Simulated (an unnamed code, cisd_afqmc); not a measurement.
Species: H2GeO, charge 0, singlet. H2GeO (SMILES [GeH][OH]).
B3LYP-D3(BJ)/def2-TZVP minimum from the unnamed code:
```xyz
4

Ge    -0.2357    -0.1982     0.2492
H     -1.4067    -0.0497    -0.8648
O      1.0260     0.6744    -0.6940
H      0.7418     0.9956    -1.5564
```
Charge 0, spin multiplicity 1.

Atomisation energy term by term, kcal/mol (programs: unnamed code, cisd_afqmc). UHF or UKS for unpaired electrons; spin-orbit terms are left out. Correlated methods leave the cores frozen (noble-gas shells, and filled d and f shells in the p block). No relativity. AFQMC/CISD: phaseless, guided by CISD from CCSD amplitudes; bars are statistical, one sigma. Outlying blocks are dropped, and bars are widened where a walk drifts. Over all cases where full CI ran beside it in this data, AFQMC minus full CI had a median of +0.1 mEh and passed +0.4 mEh in a tenth of the cases. CBS(X,Y): correlation extrapolated as X^-3, Hartree-Fock from the larger set (Q,5: extrapolated as (X+1)exp(-9√X)). A bracket is a step between two methods taken in the basis named. For partners of very few electrons the exact lower level stands in for a higher one.

| term | basis | kcal/mol |
|---|---|---|
| Hartree-Fock | CBS(cc-pVQZ,cc-pV5Z) | 180.73 |
| CCSD correlation | CBS(cc-pVQZ,cc-pV5Z) | 94.71 |
| (T) | CBS(cc-pVQZ,cc-pV5Z) | 6.30 |
| CCSDT(Q) - CCSD(T) | cc-pVQZ | 0.20 |
| CCSDTQ - CCSDT(Q) | cc-pVDZ | -0.10 |
| minus zero-point energy | B3LYP-D3(BJ)/def2-TZVP, harmonic | -12.16 |
| sum: D0 |  | 269.7 |

The step beyond CCSD(T) by other levels: CCSDTQ in cc-pVDZ 0.61; AFQMC/CISD in cc-pVDZ 0.70 ± 0.24; CCSDT(Q) in cc-pVDZ 0.71; CCSDT(Q) in cc-pVTZ 0.26 kcal/mol.
